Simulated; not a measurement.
Reactions of CH$_{4}$AlNO (`N=[CH][AlH][OH]`).

Isolated molecules relaxed with PBE0-D4/def2-TZVP; ΔE leaves out vibrations. CCSD(T)/CBS adds triple-zeta CCSD(T) − MP2 to the extrapolated MP2 energy (def2 sets, frozen cores). This one scheme is used for every species. Functionals use def2-TZVPP. def2 core potentials past Kr. For I, Se outer-core shells are correlated without core-valence functions, which leaves a few kJ/mol of doubt a bond. Scalar relativity is left out up to krypton. Each species was taken in one conformer, which may not be the lowest. Close contacts that the SMILES don't draw, and that count in the energies: F···Al 2.04 Å in `[OH][AlH][S]BF`.

```tsv
reaction	r2SCAN-D4 (eV)	ωB97M-V (eV)
`N=[CH][AlH][OH]` + HI → `[OH][AlH][I]` + `C=N`	-1.75	-1.71
`N=[CH][AlH][OH]` + `NBCl` → `N=CNBCl` + `[OH][AlH2]`	0.19	0.25
`N=[CH][AlH][OH]` + `FBS` → `[OH][AlH][S]BF` + `C=N`	-1.42	-1.39
`N=[CH][AlH][OH]` + HCl → `[OH][AlH][Cl]` + `C=N`	-1.88	-1.85
`N=[CH][AlH][OH]` + `NCS` → `N=CNCS` + `[OH][AlH2]`	-0.56	-0.45
`N=[CH][AlH][OH]` + `[SiH3][SeH]` → `[OH][AlH][SiH2][SeH]` + `C=N`	-0.20	-0.12
```

Question: Give the CCSD(T)/CBS values in the same order. (An estimate is asked.)

Answer: The calculation gave: -1.76, 0.28, -1.44, -1.85, -0.39, -0.18 eV.

Largest T1 diagnostic: 0.014, for `[OH][AlH][S]BF`.

Wall times of runs on species here (2 to 11 atoms): PBE0-D4/def2-TZVPP single point (15 runs), 0.2 to 4.5 s each; PBE0-D4/def2-TZVP vibrational analysis (14 runs), 1.5 s to 3 min each. They ran on 2 to 4 threads of various Arm Neoverse and Intel Xeon processors (where recorded). Some hosts were shared, so the times are rough. The program was a development build.
